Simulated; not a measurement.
Saddle point of C2H7BF2, closed shell (C₂H₅BF₂ ([CH3][CH2][B]([F])[F]) + H₂ → BHF₂ ([F][BH][F]) + C₂H₆ (CC); bonds formed: B1–H7, C2–H6; bonds broken: B1–C2, H6–H7), PBE0-D4/def2-TZVP structure:

| atom | x (Å) | y (Å) | z (Å) |
| --- | --- | --- | --- |
| B1 | -0.8049 | 1.1233 | 0.1229 |
| C2 | 0.3141 | -0.0421 | -0.5732 |
| C3 | 0.5163 | -1.3463 | 0.1753 |
| F4 | -1.0172 | 2.1327 | -0.7554 |
| F5 | -1.8727 | 0.4615 | 0.6288 |
| H6 | 0.3693 | 0.9023 | 0.5379 |
| H7 | -0.1021 | 1.6244 | 1.1615 |
| H8 | -0.3533 | -0.1661 | -1.4333 |
| H9 | 1.2445 | 0.3708 | -0.9752 |
| H10 | 1.1806 | -1.2231 | 1.0360 |
| H11 | 0.9618 | -2.1068 | -0.4695 |
| H12 | -0.4362 | -1.7309 | 0.5439 |

Energies are electronic, without zero-point energy. Barriers and step energies count from the start structure reached by relaxing down the imaginary mode; all methods use the PBE0-D4 structures, on which another method's saddle can fall below an end. Program: an electronic-structure code. Basis: def2-TZVPP, with def2-QZVPP for the basis limit. Cores are frozen in the correlated methods. B3LYP uses VWN-RPA correlation. Extrapolation: Hartree–Fock as exp(−7.88 √X), correlation as X^−2.97.

| method | barrier (kJ/mol) | step energy (kJ/mol) |
| --- | --- | --- |
| SPW92 | 120.6 | -8.2 |
| PBE-D4 | ? | -13.9 |
| BLYP-D4 | 188.8 | -17.8 |
| r2SCAN-D4 | 172.6 | -13.4 |
| B97M-V | 181.7 | -15.9 |
| PBE0-D4 | 172.7 | -15.8 |
| B3LYP-D4 | 194.7 | -19.7 |
| r2SCAN0-D4 | 181.4 | -15.4 |
| BHLYP-D4 | 210.5 | -23.1 |
| CAM-B3LYP-D4 | 195.2 | -20.4 |
| wB97X-V | 194.2 | -17.6 |
| wB97M-V | 194.0 | -15.7 |
| B2PLYP | 199.1 | -22.4 |
| PBE-QIDH | ? | -17.7 |
| RPA on PBE | 201.3 | -20.9 |
| HF | ? | -34.7 |
| MP2 | 196.5 | -17.3 |
| CCSD | 208.3 | -22.0 |
| CCSD(T) | 200.3 | -19.3 |

(1) Fill in the withheld barriers. (An estimate is asked for; the value comes from the calculation.)

The T1 diagnostic stays at or below 0.012.

Answers

(1) Computed: HF 263.6; PBE-QIDH 186.6; PBE-D4 160.8 kJ/mol. Each is the energy of the saddle less that of the start structure, by the same method.

For comparison, the barrier by CCSD(T) at an estimated basis limit (MP2 extrapolated from triple and quadruple zeta, plus CCSD(T) − MP2 in triple zeta) is 199.8 kJ/mol.

Labels in which every atom is bracketed show which atoms are joined, not bond orders.

For scale, one of the runs: CCSD(T)/def2-TZVPP, 253 basis functions, launched by `dft run in.yaml --threads 8 --pin off --events-out ev --progress --plain --max-ram 19148MiB`. The run took 100 s on 8 CPU threads of an Arm Neoverse V1 (shared host), with 6.1 GiB of host memory at its peak.
